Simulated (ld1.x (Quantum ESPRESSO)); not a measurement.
Building the ultrasoft potential for Fm (Z = 100) (PBE, scalar-relativistic).

```json
{"Element": "Fm (Z = 100)", "Generator": "ld1.x (Quantum ESPRESSO) 7.5", "Type": "ultrasoft", "Functional": "PBE", "Relativity": "scalar-relativistic", "Frozen core": "[Rn] 5f11", "Valence charge": "3", "Reference configuration": "6d1 7s1 7p0 (charge +1)", "Partial waves": "7s (bound): rcut 2.90, rcutus 3.20 bohr; 7s channel at 1.6 Ry: rcut 2.90, rcutus 3.20 bohr; 7p (bound, empty): rcut 2.70, rcutus 3.65 bohr; 7p channel at 3.75 Ry: rcut 2.70, rcutus 3.65 bohr; 6d (bound): rcut 2.45, rcutus 3.20 bohr; 6d channel at 0.95 Ry: rcut 2.45, rcutus 3.20 bohr", "Local potential": "all-electron potential smoothed inside 3.45 bohr (lloc = -1)", "Core correction": "Bessel-smoothed model core, default radius (core density twice the valence density)", "Augmentation charge": "built from norm-conserving waves at rcut, not smoothed further"}
```

All-electron outer shells of the reference configuration (PBE, scalar-relativistic, ld1.x):

| shell | level (eV) | outermost node (bohr) | outermost maximum (bohr) |
| --- | --- | --- | --- |
| 5f | -16.42 | 0.37 | 0.81 |
| 7s | -10.48 | 1.48 | 2.91 |
| 6d | -7.59 | 0.90 | 2.08 |
| 7p | -5.60 | 1.91 | 4.08 |

(1) Is the overlap operator S = 1 + Σ q|β⟩⟨β| positive definite (Bessel basis up to 400 Ry)?

A Bessel basis up to 400 Ry misses an occupied level by 0.28 Ry, so cutoffs and ghosts were not judged.

Answers

(1) Yes: its lowest eigenvalue is 0.13 (p channel).

Test run stopped at test 1 of 7 (negative rho).

Run time: the run behind this took 1.5 s of wall time on one thread (processor not recorded).
